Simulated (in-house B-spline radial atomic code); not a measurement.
Orbital energies and mean radii along the 23-electron series, configuration 1s2 2s2 2p6 3s2 3p6 3d3/2(4) 3d5/2(1). The effective charge is n√(-2ε), a non-relativistic measure. Computed with a radial B-spline atomic code at the basis-set limit: Dirac-Hartree-Fock, jj configuration that fills j = l - 1/2 first, finite nuclei.

For ions that NIST doesn't list, the configuration is carried over from the isoelectronic series.

```
  ion    Z  energy of 3s1/2 (Eh)  mean radius of 3s1/2 (bohr)  energy of 2p1/2 (Eh)  mean radius of 2p1/2 (bohr)  effective charge of 3s1/2
Fm77+  100               -472.47                      0.12484              -1215.02                     0.039377                     92.219
Md78+  101               -485.79                       0.1229              -1249.72                     0.038647                     93.511
No79+  102               -499.41                        0.121              -1285.27                     0.037927                     94.812
Lr80+  103               -513.31                      0.11913              -1321.71                     0.037215                     96.123
Rf81+  104               -527.52                      0.11729              -1359.08                     0.036512                     97.445
Db82+  105               -542.05                      0.11548              -1397.42                     0.035816                     98.777
Sg83+  106               -556.91                      0.11369              -1436.75                     0.035128                     100.12
Bh84+  107                -572.1                      0.11193              -1477.13                     0.034447                     101.48
Hs85+  108               -587.64                      0.11019               -1518.6                     0.033773                     102.85
Mt86+  109                -603.5                      0.10848              -1561.18                     0.033105                     104.23
Ds87+  110               -619.74                       0.1068              -1604.96                     0.032444                     105.62
Rg88+  111               -636.38                      0.10513              -1649.99                     0.031787                     107.03
Cn89+  112               -653.39                      0.10349              -1696.31                     0.031136                     108.45
Fl91+  114               -688.65                      0.10026              -1793.12                     0.029849                     111.34
Mc92+  115               -706.94                      0.09867              -1843.77                     0.029211                      112.8
Lv93+  116               -725.66                     0.097104              -1895.99                     0.028578                     114.29
Ts94+  117               -744.85                     0.095553              -1949.91                     0.027948                     115.79
Og95+  118               -764.53                     0.094018               -2005.6                     0.027321                     117.31
```

Q: How does the screening of 3s1/2 change?

A: Z less the effective charge goes from 7.78 at Z = 100 to 0.69 at Z = 118.

Time and hardware: 18 timed runs behind this needed 0.23 to 0.53 s of wall time each (median 0.28 s), on one thread (processor not recorded).
